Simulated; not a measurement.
Results of a calculation; reference values are marked as such.
All-electron atom: U XXXIV in [Kr] 4d10 4f13. Level of theory: scalar-relativistic Kohn-Sham, PBEsol, spin-polarised, spherical densities, finite nucleus; open shells are filled with parallel spins first (spin-orbit coupling, left out, can overturn this in heavy ions); Fermi nuclear charge, rms radius 5.8571 fm (a radial shooting solver on a logarithmic mesh with Libxc functionals).

Unscreened Slater integrals over Kohn-Sham orbitals (hartree). They are taken over the spin-up orbitals.

integral,value
"F0(4f,4f)",2.7073
"F2(4f,4f)",1.4179
"F4(4f,4f)",0.92096
"F6(4f,4f)",0.67237
"F0(4f,4d)",2.6244
"F2(4f,4d)",1.3113
"F4(4f,4d)",0.85190
"G1(4f,4d)",1.4086
"G3(4f,4d)",0.94913
"G5(4f,4d)",0.69049
"F0(4f,4p)",2.6576
"F2(4f,4p)",1.3475
"G2(4f,4p)",1.1144
"G4(4f,4p)",0.80358
"F0(4d,4d)",2.5864
"F2(4d,4d)",1.3212
"F4(4d,4d)",0.89467
"F0(4d,4p)",2.6147
"F2(4d,4p)",1.3442
"G1(4d,4p)",1.6893
"G3(4d,4p)",1.0732
"F0(4p,4p)",2.6496
"F2(4p,4p)",1.3835

Derived for the open shells (J is the average intra-shell exchange parameter used in DFT+U). 4f: F4/F2 = 0.650, F6/F2 = 0.474, J = (286 F2 + 195 F4 + 250 F6)/6435 = 0.1170 hartree.

The calculation behind this needed 0.22 s (wall time) on one thread (processor not recorded).
